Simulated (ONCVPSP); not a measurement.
## Transferability test, ONCV potential for thorium (Th)

ONCVPSP 4.0.1 input, shortened (lines: element, Z, core and valence counts, functional; n l f; lmax; l rc ep ncon nbas qcut; lloc lpopt rc5 dvloc0; l nproj debl; icmod fcfact rcfact), PBE, scalar-relativistic:

```
  Th 90.00   13    4        4      upf
    1    0    2.00
    2    0    2.00
    2    1    6.00
    3    0    2.00
    3    1    6.00
    3    2   10.00
    4    0    2.00
    4    1    6.00
    4    2   10.00
    4    3   14.00
    5    0    2.00
    5    1    6.00
    5    2   10.00
    6    0    2.00
    6    1    6.00
    6    2    2.00
    7    0    2.00
    3
    0    2.55    0.00    4    8    3.80
    1    2.35    0.00    4    8    4.80
    2    4.00    0.00    3    8    3.40
    3    3.50    0.29    4    8    3.10
    4    5    2.05    0.00
    0    2    1.80
    1    2    2.20
    2    2    3.90
    3    1    2.90
    2    0.50    0.80
```

In the f channel the program set the typed energies aside and used -0.140 Ha.

Energies are relative to the spin-unpolarised reference configuration 6s2 6p6 6d2 7s2; without spin polarisation the order of configurations can differ from experiment.

```json
{"valence configuration": "6s2 6p6 6d2 7s1", "charge": "+1", "ΔE all-electron (eV)": "6.886", "error AE − PS (meV)": "-26"}
{"valence configuration": "6s2 6p6 6d2 7s0", "charge": "+2", "ΔE all-electron (eV)": "19.070", "error AE − PS (meV)": "-144"}
{"valence configuration": "6s2 6p6 6d1 7s0", "charge": "+3", "ΔE all-electron (eV)": "37.888", "error AE − PS (meV)": "-203"}
{"valence configuration": "6s2 6p6 6d2 7s1.5", "charge": "+0.5", "ΔE all-electron (eV)": "2.812", "error AE − PS (meV)": "-5.7"}
```

Levels in the configuration 6s2 6p6 6d2 7s1.5:

```csv
level,all-electron (eV),pseudo (eV)
6s,-48.771,-48.860
6p,-26.212,-26.268
6d,-5.772,-5.797
7s,-6.866,-6.887
```

Note: no bound ghost flagged; GHOST(+) flagged for s at 56.5 eV, d at 68.3 eV.

Timing: the ONCVPSP run behind this needed 5.2 s of wall time on one thread (processor not recorded).
